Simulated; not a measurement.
Harmonic frequencies (cm⁻¹) at PBE0-D4/def2-TZVP from the program: 114, 200, 208, 235, 245, 311, 463, 547, 573, 682, 689, 701, 705, 735, 890, 905, 927, 1572, 1573, 1578, 2121, 3559, 3565, 3572, 3654, 3663, 3674.

Each molecule was computed in one conformer, which needn't be the lowest.

Question: Which molecule is it?
A. `[NH2][GeH]([NH2])[NH2]`
B. `CC[O][GeH3]`
C. `C[S][GeH2][CH3]`
D. `[CH3][GeH]([SiH3])[Cl]`

Answer: A.

Wall-clock times of runs on species here: PBE0-D4/def2-TZVP vibrational analysis (4 runs), 74 s to 3.1 min each. They ran on 4 threads of various AMD EPYC, Arm Neoverse and Intel Xeon processors. Shared hosts; development build.
